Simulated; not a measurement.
Two isomers of CH7FGeSi: A = `C[SiH](F)[GeH3]`, B = `F[SiH2][CH2][GeH3]`.

Isolated molecules relaxed with PBE0-D4/def2-TZVP; ΔE leaves out vibrations. CCSD(T)/CBS adds triple-zeta CCSD(T) − MP2 to the extrapolated MP2 energy (def2 sets, frozen cores). Functionals use def2-TZVPP. B3LYP here is the variant with VWN-RPA as its local correlation; programs differ in this. For Ge outer-core shells are correlated without core-valence functions, which leaves a few kJ/mol of doubt a bond. Scalar relativity is left out up to krypton. One conformer a species, not always the lowest.

**Question.** Which is lower in electronic energy at CCSD(T)/CBS, and by how much? (An estimate is asked.)

**Answer.** The program gave: A, by 15.8 kJ/mol.

**Question.** Give E(B) − E(A) in kJ/mol with r2SCAN-D4, HF/def2-TZVPP, BLYP-D4, LDA (SPW92), PBE-D4, B3LYP-D4, CCSD(T)/def2-TZVPP. (Estimate.)

**Answer.** Computed: r2SCAN-D4 25.9, HF/def2-TZVPP 12.1, BLYP-D4 27.3, LDA (SPW92) 30.2, PBE-D4 31.4, B3LYP-D4 24.5, CCSD(T)/def2-TZVPP 14.1. None reverses the order clearly.

**Question.** Does the order hold for the free energy at 298.15 K (harmonic terms from PBE0-D4)? (Best estimate.)

**Answer.** Computed: Yes: G(B) − G(A) = +11.4 kJ/mol, for one conformer each. Modes under 60 cm⁻¹, often nearly free rotors, make the harmonic entropy too high.

Largest T1 diagnostic: 0.012.

Leaving LDA and LC-ωPBE aside and taking each functional with its dispersion term where it has one, the values, not all of them listed here, spread over 13.2 kJ/mol, from PBE-QIDH to PBE-D4. From PBE to PBE0 (25 % exact exchange), in def2-TZVPP and without D4, E(B) − E(A) moves by −4.4 kJ/mol.

Wall-clock times of runs on species here (11 atoms): BLYP-D4/def2-TZVPP single point (2 runs), 2.1 to 2.6 s each; LC-wPBE/def2-TZVPP single point, 2.9 s; PBE0-D4/def2-TZVPP single point (2 runs), 2.7 to 3.2 s each; B3LYP-D4/def2-TZVPP single point (2 runs), 4.1 to 5.5 s each; PBE0-D4/def2-TZVP relaxation (2 runs), 17 to 27 s each; PBE0-D4/def2-TZVP vibrational analysis (2 runs), 2.2 to 3 min each. They ran on 4 threads of Intel Xeon Platinum 8259CL (where recorded). Some hosts were shared, and the program was a development build.
